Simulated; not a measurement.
`Cl[SiH](Cl)[O][GeH3]` + CH₃NH₂ → `CN[SiH](Cl)Cl` + `[OH][GeH3]` at 600 K and 1 bar (ligand exchange at the Si–O bond).

Program: an electronic-structure code. Geometries: PBE0-D4/def2-TZVP. ΔE: electronic, gas phase. CCSD(T)/CBS is the MP2 limit (def2-TZVPP, def2-QZVPP) plus CCSD(T) − MP2 in def2-TZVPP, frozen cores. For Ge outer-core shells are correlated without core-valence functions, which leaves a few kJ/mol of doubt a bond. Scalar relativity is left out up to krypton. One conformer a species, not always the lowest.

```csv
species,CCSD(T)/CBS energy (Eh),H − E (kJ/mol),S (J/(mol·K))
`Cl[SiH](Cl)[O][GeH3]`,-3362.49847,173.3,500.5
CH₃NH₂,-95.75281,199.3,283.8
`CN[SiH](Cl)Cl`,-1304.53018,238.1,454.0
`[OH][GeH3]`,-2153.69723,132.5,324.6
```

H − E and S are ideal-gas, rigid-rotor, harmonic terms from PBE0-D4/def2-TZVP, for one conformer and one mirror image of each species. 1 Eh = 2625.50 kJ/mol, R = 8.31446 J/(mol·K).

**Question.** By hand: ΔE, ΔH, ΔS and ΔG.

**Answer.** ΔE = (-1304.53018) + (-2153.69723) − (-3362.49847) − (-95.75281) = 0.02387 Eh = 62.7 kJ/mol. Δ(H − E) = 238.1 + 132.5 − 173.3 − 199.3 = -2.0, so ΔH = 60.7 kJ/mol. ΔS = 454.0 + 324.6 − 500.5 − 283.8 = -5.7 J/(mol·K). ΔG = 60.7 − 600 × (-5.7)/1000 = 64.1 kJ/mol.

**Question.** By hand: the equilibrium constant, and the temperature at which ΔG would vanish if ΔH and ΔS stayed fixed.

**Answer.** log₁₀ K = −ΔG/(RT ln 10) = -5.6. ΔH and −TΔS have one sign here, so there is no such temperature. One of them is within its doubt of zero, so this could turn.

The number of gas molecules stays the same, so ΔS is small and ΔH decides. A doubt of 5 kJ/mol in ΔE shifts log₁₀ K by 0.4 here. Other conformers and mirror images would add mixing entropy, several J/(mol·K) or more a flexible species. Modes under 60 cm⁻¹, often nearly free rotors, make the harmonic entropy too high. These are equilibria of isolated gas molecules and say nothing of rates. Largest T1 diagnostic: 0.011 (customary marks: 0.02 for closed shells, 0.045 for open ones).

Wall times of runs on species here (6 to 10 atoms): PBE0-D4/def2-TZVPP single point (4 runs), 0.4 to 4.2 s each on 2 to 4 threads; PBE0-D4/def2-TZVP relaxation (4 runs), 2.2 to 35 s each on 2 to 4 threads; MP2/def2-QZVPP single point (3 runs), 4.9 to 29 s each on 2 to 4 threads; CCSD(T)/def2-QZVPP single point, 29 s on 4 threads; CCSD(T)/def2-TZVPP single point (4 runs), 2.5 s to 3.6 min each on 2 to 4 threads; PBE0-D4/def2-TZVP vibrational analysis (4 runs), 11 s to 2.5 min each on 2 to 4 threads. They ran on various AMD EPYC and Intel Xeon processors (where recorded). Some hosts were shared, so the times are rough. The program was a development build.
